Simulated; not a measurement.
Basis-set extrapolation for CH₈AlNOSi (`[NH2][Al]([OH])[CH2][SiH3]`) (PBE0-D4/def2-TZVP geometry, frozen core, the Gaussian-basis code of the program). Multiplicity 1, RHF reference.

```csv
,def2-TZVPP,def2-QZVPP
HF,-702.899285,-702.924453
MP2 correlation,-0.841375,-0.903355
CCSD(T) correlation,-0.919635,not run
```

Energies in hartree. Use E(X) = E(∞) + A·exp(−7.88·√X) for Hartree–Fock and E(X) = E(∞) + B·X^(−2.97) for correlation, with X = 3 and 4, and add CCSD(T) minus MP2 of the smaller set to the MP2 limit.

**Question.** What is the CCSD(T) energy at the basis-set limit?

**Answer.** HF limit: -702.924453 + (-0.025168) × 0.13774 = -702.92792. MP2 limit: -0.903355 + (-0.061980) × 0.74074 = -0.94927. Higher-order term: -0.919635 − (-0.841375) = -0.07826. Total: -703.95545 hartree, 358.5 kJ/mol below CCSD(T)/def2-TZVPP.

Wall-clock times of runs on this molecule (13 atoms): PBE0-D4/def2-TZVPP single point, 4 s; CCSD(T)/def2-TZVPP single point, 4.3 min. They ran on 4 threads of Arm Neoverse V1. The hosts were shared, so the times are rough. The program was a development build.
